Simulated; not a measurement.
The gradient vanishes at this geometry of CH2FSi (charge +1) (point group Cs).

```xyz
5

Si    -0.6186     0.0708     0.0522
F     -1.4185    -1.2644     0.2274
C      1.1040    -0.0828    -0.0966
H     -1.2571     1.4020     0.0126
H      2.1901    -0.1256    -0.1956
```
Charge +1, spin multiplicity 1.

Problem. A frequency calculation with PBE-D3(BJ)/def2-TZVP, restricted as run follows. What does it show?

Solution. First-order saddle, 203i cm⁻¹. Harmonic wavenumbers (cm⁻¹): 203i, 185, 508, 642, 846, 917, 1035, 2257, 3179. The lowest imaginary mode moves mainly H5, H4. Stepping along it and relaxing lowers the energy by 0.37 kcal/mol: the bonds are kept (that point against this one: sorted bond angles differing by up to 29°), and the point group is then C1 (minimum). The finite-difference Hessian keeps the D3 coordination weights fixed. Another start of this set ends 45.1 kcal/mol lower than the final point (bonds 2 C–H, 1 C–Si, 1 F–Si; Cs).
